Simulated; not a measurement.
`B[S][GeH3]` + `CN(C)C` → `BN(C)C` + `C[S][GeH3]`  (formal exchange of groups at a B–S bond)

Computed with an electronic-structure code on PBE0-D4/def2-TZVP structures; ΔE is electronic, products minus reactants. CBS: MP2 limit from def2 TZ/QZ plus the TZ coupled-cluster correction, frozen cores. DFT in def2-TZVPP. HSE06 is defined as in plane-wave codes. For Ge outer-core shells are correlated without core-valence functions, which leaves a few kJ/mol of doubt a bond. Scalar relativity is left out up to krypton.

Problem. Is it downhill or uphill in electronic energy at CCSD(T)/CBS, and by how much? (Estimate.)

Solution. Computed: Downhill: ΔE = -69.7 kJ/mol.

Problem. What do these levels give: revPBE-D4, r2SCANh-D4, HSE06-D4, B2PLYP, PBE-QIDH, PBE0, r2SCAN0, BHLYP, HF/def2-SVP, MP2/def2-SVP, CCSD(T)/def2-SVP, HF/def2-TZVPP? (Best estimate.)

Solution. The program gave: revPBE-D4 -65.5, r2SCANh-D4 -66.6, HSE06-D4 -67.6, B2PLYP -70.4, PBE-QIDH -66.5, PBE0 -67.8, r2SCAN0 -66.9, BHLYP -70.8, HF/def2-SVP -58.9, MP2/def2-SVP -62.0, CCSD(T)/def2-SVP -60.5, HF/def2-TZVPP -66.3 kJ/mol.

Largest T1 diagnostic among the species: 0.014.

Leaving LDA and LC-ωPBE aside and taking each functional with its dispersion term where it has one, the values, not all of them listed here, spread over 10.7 kJ/mol, from CAM-B3LYP-D4 to B97M-V. At CCSD(T), def2-SVP lies +9.3 kJ/mol from the extrapolated value and def2-TZVPP +3.5 kJ/mol.

Wall-clock times of runs on species here (8 to 13 atoms): revPBE-D4/def2-TZVPP single point (4 runs), 1.3 to 4.9 s each; CAM-B3LYP-D4/def2-TZVPP single point (4 runs), 2.3 to 7 s each; r2SCANh-D4/def2-TZVPP single point (4 runs), 3.2 to 11 s each; PBE0-D4/def2-TZVP vibrational analysis (4 runs), 69 s to 5 min each. They ran on 2 to 4 threads of Arm Neoverse V1 or Intel Xeon Platinum 8488C (where recorded). Some hosts were shared, and the program was a development build.
